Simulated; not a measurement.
Geometry optimisation, RKS BLYP-D4/6-31G*.

Input:

```yaml
crystal:
  periodic: [false, false, false]
  atoms:
    - { symbol: Al, position_ang: [-0.058417, -0.840671, -0.544491] }
    - { symbol: C, position_ang: [-0.021295, -0.200014, 2.557343] }
    - { symbol: H, position_ang: [-0.881851, -0.219834, 3.242684] }
    - { symbol: H, position_ang: [0.918881, -0.244034, 3.127562] }
    - { symbol: H, position_ang: [-0.041956, 0.741966, 1.982853] }
    - { symbol: C, position_ang: [1.694801, -0.043892, -0.99194] }
    - { symbol: H, position_ang: [2.37062, -0.77781, -1.465802] }
    - { symbol: H, position_ang: [1.615495, 0.825543, -1.665094] }
    - { symbol: H, position_ang: [2.20827, 0.296972, -0.072798] }
    - { symbol: C, position_ang: [-1.759651, -0.007692, -1.115458] }
    - { symbol: H, position_ang: [-2.646897, -0.617609, -0.876012] }
    - { symbol: H, position_ang: [-1.896519, 0.978221, -0.633394] }
    - { symbol: H, position_ang: [-1.771889, 0.185655, -2.204478] }
    - { symbol: H, position_ang: [-0.086831, -2.143601, 0.335205] }
    - { symbol: H, position_ang: [-0.070961, -1.077002, 1.878022] }
basis:
  gaussian: { orbitals: "6-31G*" }
hamiltonian:
  xc: blyp
  dispersion: d4
relax:
  f_tol: 0.03
  max_steps: 50
```

Launched with:

```bash
$ dft run input.yaml --threads 2 --pin off --max-ram 3072MiB --backend cpu --events-out ev --progress --plain --runs-dir out
```

Q: Where does it end, and by what steps?

A: The forces met the threshold. The force dipped under the threshold on the way, but the program's further checks kept it going. After 22 steps the energy has fallen by 0.156 eV; H8 moved furthest, 1.07 Å.

```csv
step,energy less start (eV),largest force component (eV/Å),accepted
0,0.0000,0.598,yes
1,-0.0871,0.142,yes
2,-0.1187,0.147,yes
3,-0.1276,0.194,yes
4,-0.1271,0.336,no
5,-0.1336,0.106,yes
6,-0.1382,0.050,yes
7,-0.1407,0.103,yes
8,-0.1427,0.056,yes
9,-0.1453,0.090,yes
10,-0.1466,0.140,yes
11,-0.1484,0.075,yes
12,-0.1499,0.053,yes
13,-0.1511,0.108,yes
14,-0.1521,0.059,yes
15,-0.1530,0.037,yes
16,-0.1536,0.073,yes
17,-0.1541,0.037,yes
18,-0.1544,0.070,yes
19,-0.1550,0.030,yes
20,-0.1552,0.020,yes
21,-0.1554,0.023,yes
22,-0.1555,0.022,yes
```

```xyz
15
Properties=species:S:1:pos:R:3
Al -0.023 -0.950 -0.606
C -0.117 -0.078 2.418
H -0.459 -0.020 3.464
H 0.896 0.341 2.335
H -0.814 0.500 1.789
C 1.753 -0.089 -0.742
H 2.199 -0.276 -1.738
H 1.711 1.007 -0.614
H 2.468 -0.492 -0.002
C -1.695 0.003 -1.069
H -2.550 -0.331 -0.454
H -1.612 1.099 -0.970
H -1.975 -0.201 -2.121
H -0.101 -2.518 -0.258
H -0.109 -1.140 2.121
```

The run took 69 s on 2 threads of Arm Neoverse N1, on a shared host, peak memory 0.14 GiB.
